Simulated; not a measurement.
```yaml
crystal:
  periodic: [false, false, false]
  atoms:
    - {symbol: C, position_ang: [-1.712202, 0.776747, -0.242393]}
    - {symbol: B, position_ang: [-0.452279, -0.574541, -0.357107]}
    - {symbol: Sn, position_ang: [1.479674, -0.602364, 0.673423]}
    - {symbol: Cl, position_ang: [2.307339, -2.525383, -0.395752]}
    - {symbol: H, position_ang: [-1.103017, 1.578354, 0.491551]}
    - {symbol: H, position_ang: [-1.309652, 1.436624, -1.259419]}
    - {symbol: H, position_ang: [-2.799730, 0.545287, 0.009690]}
    - {symbol: H, position_ang: [-1.006791, -1.394838, -1.056854]}
    - {symbol: H, position_ang: [1.603688, -0.911162, 2.398374]}
    - {symbol: H, position_ang: [2.348584, 0.923527, 0.067132]}
basis:
  gaussian: {orbitals: def2-SVP}
magnetization: {spin_polarized: true, initial_magnetization: 1}
hamiltonian: {xc: {name: wPBEh}}
output: {forces: true}
```

```sh
$ dft run in.yaml --threads 4 --pin off --events-out ev --progress --plain --max-ram 10444MiB
```

Shortened log:

```
Error: a molecule whose nuclei and cores have a total charge of 56 cannot have a net charge of 0 together with 1 unpaired electrons
```

(1) What is wrong with this run?

Answers

(1) The number of unpaired electrons doesn't fit the electron count. The input was rejected before any iteration.
